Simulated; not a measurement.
Values are calculated unless marked as measured or tabulated.
Task: Fr82+, configuration [He] 2s2 2p1. Code: a radial shooting solver on a logarithmic mesh with Libxc functionals. Model: Dirac Kohn-Sham, relativistic LDA (MacDonald-Vosko exchange, VWN5 correlation), spin-unpolarised, spherical densities, finite nucleus; open shells fill j = l - 1/2 first; Fermi nuclear charge, rms radius 5.6951 fm. Some entries of the table are withheld. Estimate them.

orbital  occ.  eigenvalue (hartree)  <r^2> (bohr^2)
1s1/2       2             -4081.008             (1)
2s1/2       2                   (2)             (3)
2p1/2       1                   (4)             (5)
2p3/2       0                   (6)             (7)

Result: 
(1) 1s1/2 <r^2> (bohr^2): 0.0003067
(2) 2s1/2 eigenvalue (hartree): -1015.924
(3) 2s1/2 <r^2> (bohr^2): 0.004263
(4) 2p1/2 eigenvalue (hartree): -1004.879
(5) 2p1/2 <r^2> (bohr^2): 0.002916
(6) 2p3/2 eigenvalue (hartree): -889.2013
(7) 2p3/2 <r^2> (bohr^2): 0.003934

Timing: the run behind this took 0.03 s on one thread (processor not recorded).
